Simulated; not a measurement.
All-electron atom: At4+ in [Hg] 6p1.

Calculated with a radial shooting solver on a logarithmic mesh with Libxc functionals: scalar-relativistic Kohn-Sham, LDA (Slater exchange, Perdew-Wang correlation), spin-polarised, spherical densities, finite nucleus; open shells are filled with parallel spins first (spin-orbit coupling, left out, can overturn this in heavy ions); Fermi nuclear charge, rms radius 5.5391 fm.

Energy parts (hartree):
total: -22844.5123
kinetic: 26072.7405
electron-nucleus: -57107.8726
Hartree: 8588.4281
exchange-correlation: -397.8082

Orbitals (lengths in bohr, moments of r in powers of bohr; <r^-3> diverges for s and p1/2; r(max) is where P^2 peaks):
orbital	occ.	eigenvalue (hartree)	<r^-3>	r(max)	<r^4>	<r^2>
1s up	1	-3521.565	-	0.009311	2.961e-07	0.0003257
1s down	1	-3521.564	-	0.009311	2.961e-07	0.0003257
2s up	1	-639.8315	-	0.05437	0.00004206	0.004916
2s down	1	-639.8309	-	0.05437	0.00004206	0.004916
2p up	3	-544.8914	34150	0.04556	0.00003572	0.004238
2p down	3	-544.8907	34150	0.04556	0.00003572	0.004238
3s up	1	-157.2905	-	0.1534	0.001500	0.03156
3s down	1	-157.2898	-	0.1534	0.001500	0.03156
3p up	3	-130.3422	8029	0.1542	0.001700	0.03297
3p down	3	-130.3415	8029	0.1542	0.001700	0.03297
3d up	5	-104.0000	952.2	0.1257	0.001305	0.02732
3d down	5	-103.9993	952.2	0.1257	0.001305	0.02732
4s up	1	-38.21018	-	0.3436	0.03196	0.1491
4s down	1	-38.20911	-	0.3436	0.03196	0.1491
4p up	3	-29.37766	2019	0.3637	0.04323	0.1716
4p down	3	-29.37651	2019	0.3637	0.04323	0.1716
4d up	5	-19.51955	213.8	0.3685	0.05668	0.1905
4d down	5	-19.51828	213.8	0.3685	0.05667	0.1905
4f up	7	-8.72662	45.04	0.3270	0.08074	0.2070
4f down	7	-8.72525	45.05	0.3270	0.08071	0.2070
5s up	1	-8.41103	-	0.7352	0.6859	0.6942
5s down	1	-8.40812	-	0.7352	0.6852	0.6940
5p up	3	-5.84852	414.1	0.8185	1.176	0.8977
5p down	3	-5.84510	414.4	0.8185	1.172	0.8967
5d up	5	-2.99924	31.64	0.9633	3.135	1.410
5d down	5	-2.99192	31.80	0.9627	3.087	1.401
6s up	1	-2.15675	-	1.661	18.84	3.650
6s down	1	-2.12897	-	1.654	18.65	3.627
6p up	1	-1.57603	65.14	1.977	38.59	5.213
6p down	0	-1.54359	65.61	1.970	38.91	5.220

The highest occupied level is 6p up at -42.886 eV. Summed over all electrons, <r^2> = 40.02 bohr^2, which gives a Langevin (diamagnetic) susceptibility term of -31.7 x 10^-6 cm^3/mol. The spin density at the nucleus is -8.938 e/bohr^3 (1s -0.585, 2s 0.163, 3s 0.125, 4s -0.033, 5s -0.159, 6s -8.448). Spin moment in Bohr magnetons: 1.

Run time: the calculation behind this took 0.36 s (wall time) on one thread (processor not recorded).
